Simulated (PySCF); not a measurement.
# Structure from 2D NMR

Compound of formula C5H6FNSi. Correlations simulated from computed shifts and the bond graph:

HSQC (one-bond C–H):
```tsv
δH	δC
5.21	88.7
1.72	21.9
```

COSY cross peaks (H two or three bonds apart, from the bond graph; peaks can be absent where the dihedral angle is near 90°):
```tsv
δH	δH
5.21	4.65
5.21	4.33
5.21	1.72
4.65	4.33
```

HMBC (two and three bonds, from the bond graph):
```tsv
δH	δC
5.21	90.1, 21.9
4.65	90.3, 90.1, 88.7, 21.9
4.33	90.3, 90.1, 88.7, 21.9
1.72	88.7
```

Carbons without hydrogens: δ 111.1, 90.3, 90.1.

- GFN2-xTB geometry
- NMR shieldings at PBE0/pcSseg-1/GIAO
- code: PySCF
- equivalent nuclei averaged, a single conformation, no solvent model, relativity neglected

δ = σ(ref) − σ, references computed at the same level: 1H and 13C vs TMS.

Exchangeable hydrogens are left out of these lists.

Q: Which molecule is this?

A: SMILES C[C@@H](F)[SiH2]C#CC#N.

Structure with atom numbers: `[CH3:1][C@@H:2]([F:3])[SiH2:4][C:5]#[C:6][C:7]#[N:8]`; H(Xn) means a hydrogen on atom n. Ha(Si4) is pro-R; Hb(Si4) is pro-S.

δC 111.1 is C7, a nitrile carbon. δC 90.3 is C6, an alkyne carbon. δC 90.1 is C5, an alkyne carbon. δC 88.7 is C2, an sp3 CH bonded to F and Si (δH 5.21). δC 21.9 is C1, a methyl carbon (δH 1.72). HMBC from δH 5.21 reaches the proton-free carbon C5. HMBC from δH 4.65 reaches the proton-free carbons C6, C5. HMBC from δH 4.33 reaches the proton-free carbons C6, C5. COSY links 5.21–4.65, 5.21–4.33, 5.21–1.72, 4.65–4.33.

The shifts were computed for this structure.

Shifts are as computed. Against solution values, carbons near 30 ppm lie about +3 ppm off and those near 130 ppm about +5 ppm. Of 1211 compounds with measured shifts, 218 miss one by over three times the rms of a fit or turn the order of signals round; such compounds aren't used in these exercises.

The PBE0/pcSseg-1 NMR shielding run behind this (14 atoms in its input) took 56 s on one thread of Arm Neoverse N1, with a peak memory of 0.77 GiB. The host was shared with other jobs.
